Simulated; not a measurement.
Consider the formal exchange of groups at the Se–Al bond: `B[Se][AlH][CH3]` + `O=CCS` → `B[Se]C=O` + `[CH3][AlH][CH2]S`.

Gas-phase electronic energies from the program, PBE0-D4/def2-TZVP geometries. CCSD(T)/CBS is the MP2 limit (def2-TZVPP, def2-QZVPP) plus CCSD(T) − MP2 in def2-TZVPP, frozen cores. Functionals use def2-TZVPP. For Se outer-core shells are correlated without core-valence functions, which leaves a few kJ/mol of doubt a bond. Scalar relativity is left out up to krypton. One conformer a species, not always the lowest. Close contacts that the SMILES don't draw, and that count in the energies: H···Al 1.94 Å in `B[Se][AlH][CH3]`; S···Al 2.50 Å in `[CH3][AlH][CH2]S`.

`B[Se][AlH][CH3]`:

```xyz
10

B    -1.158   -0.276   -1.630
Se    0.583   -0.758   -2.154
Al    0.305   -0.761    0.210
C     0.871    0.809    1.213
H    -1.460   -0.246   -0.423
H    -2.063    0.023   -2.340
H    -0.069   -2.154    0.857
H     0.802    1.724    0.621
H     1.914    0.699    1.525
H     0.276    0.940    2.121
```

`O=CCS`:

```xyz
8

O    -0.540   -1.364    0.923
C    -0.743   -0.231    0.590
C     0.128    0.580   -0.326
S     1.592   -0.278   -0.924
H    -1.635    0.318    0.956
H    -0.503    0.904   -1.162
H     0.407    1.491    0.217
H     1.294   -1.420   -0.275
```

`B[Se]C=O`:

```xyz
7

B     0.593    0.708   -1.086
Se    0.756   -1.024   -0.325
C    -0.571   -0.772    1.095
O    -0.854   -1.606    1.886
H     1.268    0.977   -2.027
H    -0.180    1.476   -0.599
H    -1.012    0.242    1.055
```

`[CH3][AlH][CH2]S`:

Z-matrix (Å, degrees):
```
C
Al 1 1.952
H 1 1.093 2 111.7
H 1 1.095 2 110.8 3 119.1
H 1 1.094 2 112.0 3 -121.2
C 2 1.960 1 119.5 3 140.2
S 2 2.500 1 113.8 3 87.2
H 2 1.590 1 124.3 3 -43.5
H 6 1.087 2 127.2 1 155.0
H 6 1.091 2 116.9 1 6.0
H 7 1.344 2 87.4 1 -149.3
```

```
             level  ΔE (kJ/mol)
            B2PLYP         91.6
CCSD(T)/def2-TZVPP         98.5
```

Question: What does CCSD(T)/CBS give? (An estimate is asked.)

Answer: Computed: +104.2 kJ/mol. The listed levels differ from it by -12.6, -5.7 kJ/mol.

Largest T1 diagnostic among the species: 0.016.

From PBE to PBE0 (25 % exact exchange), in def2-TZVPP and without D4, ΔE moves by +11.1 kJ/mol.

CCSD(T)/CBS has its own doubt, a few kJ/mol and more with outer-core shells, so smaller differences from it don't rank the levels.

Wall times of runs on species here (7 to 11 atoms): PBE0-D4/def2-TZVPP single point (4 runs), 1.5 to 5 s each on 2 to 4 threads; MP2/def2-QZVPP single point (4 runs), 11 to 34 s each on 2 to 4 threads; PBE0-D4/def2-TZVP relaxation (4 runs), 13 s to 1.8 min each on 2 to 4 threads; CCSD(T)/def2-TZVPP single point (4 runs), 19 s to 8 min each on 2 to 4 threads; PBE0-D4/def2-TZVP vibrational analysis (3 runs), 55 s to 3.6 min each on 2 threads. They ran on various Arm Neoverse and Intel Xeon processors. The hosts were shared, so the times are rough. The program was a development build.
